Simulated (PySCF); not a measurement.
Te(I)(iPr) (C3H7ITe), SMILES CC([Te]I)C.

The structure is a stationary point at B3LYP-D3(BJ)/def2-SVP. The def2 effective core potentials stand for the cores of I, Te; spin–orbit coupling is left out. The values are those of a single conformer.

Two levels are set side by side: PBE/def2-TZVP (PySCF) and HF/def2-TZVP (PySCF). Same geometry, gas phase. Differences are taken from unrounded values.

```tsv
quantity	HF
orbital gap (eV)	8.79
highest occupied level (eV)	-8.29
lowest empty level (eV)	0.49
dipole moment (D)	2.96
mean polarisability (bohr³)	108.3
```

Problem. What does PBE give, and how far is it from HF? (An estimate is asked for; the answer gives what the named calculation found.)

Solution. 
```tsv
quantity	PBE	PBE minus HF
orbital gap (eV)	1.63	-7.16
highest occupied level (eV)	-5.01	3.28
lowest empty level (eV)	-3.38	-3.88
dipole moment (D)	2.44	-0.52
mean polarisability (bohr³)	113.8	5.5
```

Without exact exchange PBE keeps part of each electron's self-repulsion, which lifts occupied levels and narrows the gap. Loosely held outer electrons make PBE densities more polarisable. Differences between two approximate levels are no errors against the true value.

Rough cost on one machine, each run with all the roots and properties that it gave: HF against PBE about 1/3.
